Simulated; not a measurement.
The numbers below are computed, except where a source is named.
All-electron atom: the plutonium ion Pu4+ in [Rn] 5f3 6f1 (not the ground configuration). Level of theory: scalar-relativistic Kohn-Sham, LDA (Slater exchange, VWN5 correlation), spin-polarised, spherical densities, finite nucleus; open shells are filled with parallel spins first (spin-orbit coupling, left out, can overturn this in heavy ions); Fermi nuclear charge, rms radius 5.8948 fm (a radial shooting solver on a logarithmic mesh with Libxc functionals).

Normalised radial functions P(r) = r R(r), r in bohr:

r	6f down
0.001628	0.0000
0.00263	0.0000
0.004217	0.0000
0.006815	0.0000
0.01101	0.0001
0.01766	0.0004
0.02853	0.0019
0.04575	0.0084
0.07393	0.0314
0.1195	0.0876
0.1915	0.1543
0.3096	0.1146
0.5003	-0.1079
0.802	-0.2803
1.296	-0.1117
2.078	0.3185
3.358	0.5858
5.427	0.3350
8.7	0.0425

6f down (empty): eigenvalue -17.700 eV, 2 radial nodes at r = 0.410, 1.49 bohr, <r> = 3.75 bohr, 90 % of the charge inside 5.43 bohr.

Run time: the calculation behind this took 0.4 s on one thread (processor not recorded).
